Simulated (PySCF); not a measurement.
## Electron correlation in Ti (titanium, neutral)

[Ar] 3d2 4s1 4p1, one real determinant (an excited configuration). All numbers are calculated (PySCF 2.14, no relativity, point nucleus, in cc-pVTZ). Frozen: [Ar]; 4 electrons correlated.

```
  level  correlation energy (mhartree)
   CCSD                         -21.23
    (T)                          -0.52
CCSD(T)                         -21.75
```

Diagnostics: T1 = 0.012, D1 = 0.0242, largest double amplitude 0.077.

Problem. Is a single reference adequate?

Solution. Mostly. T1 lies below 0.03, but a double amplitude of this size points to a near-degeneracy that CCSD handles and MP2 describes poorly.

The basis was made for the ground configuration and has no added diffuse functions, which can raise the energy of the promoted electron.

The reference is one real determinant that mixes LS terms of this configuration.
